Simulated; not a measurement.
Consider the hydrogenolysis of a B–C bond: `C[B](C)[ZnH]` + H₂ → `C[BH][ZnH]` + CH₄.

Program: an electronic-structure code. Geometries: PBE0-D4/def2-TZVP. ΔE: electronic, gas phase. CCSD(T)/CBS is the MP2 limit (def2-TZVPP, def2-QZVPP) plus CCSD(T) − MP2 in def2-TZVPP, frozen cores. This one scheme is used for every species. Scalar relativity is left out up to krypton.

```tsv
level	ΔE (eV)
CCSD(T)/def2-TZVPP	-0.24
CCSD/CBS(def2)	-0.26
```

Task: What does CCSD(T)/CBS give? (Estimate.)

Result: Computed: -0.21 eV. The listed levels differ from it by -0.03, -0.05 eV.

Largest T1 diagnostic among the species: 0.014.

From r2SCAN to r2SCAN0 (25 % exact exchange), in def2-TZVPP and without D4, ΔE moves by −0.04 eV. In def2-TZVPP, CCSD(T) changes the Hartree–Fock value by +0.26 eV (the triples alone add +0.05 eV) and MP2 by +0.31 eV.

Wall-clock times of runs on species here: PBE0-D4/def2-TZVP vibrational analysis (4 runs), 0.15 s to 2.2 min each. They ran on 2 to 4 threads of Arm Neoverse V1 (where recorded). Some shared hosts; development build.
